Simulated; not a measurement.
One start relaxed at several levels (unnamed code in def2-TZVP with def2 ECPs; PBE unrestricted, r2SCAN unrestricted, B3LYP (VWN5) unrestricted, PBE0 unrestricted): NbF5, multiplicity 1.

```xyz
6

Nb     0.0037    -0.0284     0.0100
F      1.4877    -0.8836    -0.5522
F     -0.3113     0.2087     1.7789
F     -1.1818     0.6999    -1.2293
F     -0.9295    -1.5498     0.0217
F      0.9311     1.5533    -0.0291
```
Charge 0, spin multiplicity 1.

Bonds are judged by distance (1.2 times the sum of covalent radii, 1.32 for bridging hydrogen, 1.5 where pieces are held stiffly; atoms across a flat four-ring of two O, N, S or halogen bridges, and doubly bridged s-block atoms, are not joined).

```
level         first stationary point  lowering from it (kcal/mol)                   final structure  point group  F–Nb bonds (Å)  lowest mode (cm⁻¹)  rough cost (core-s, shared machine)
------------  ----------------------  ---------------------------  --------------------------------  -----------  --------------  ------------------  -----------------------------------
PBE                          minimum                          0.0  same bonds, trigonal bipyramidal          D3h  1.853 to 1.886                  96                                  300
r2SCAN                       minimum                          0.0  same bonds, trigonal bipyramidal          D3h  1.839 to 1.872                  96                                  500
B3LYP (VWN5)                 minimum                          0.0  same bonds, trigonal bipyramidal          D3h  1.844 to 1.877                  99                                  400
PBE0                         minimum                          0.0  same bonds, trigonal bipyramidal          D3h  1.831 to 1.864                  98                                  400
```

No other multiplicity that converged ends lower. At the end point <S²> = 0.00. Spin–orbit coupling is left out, which matters for heavy atoms.
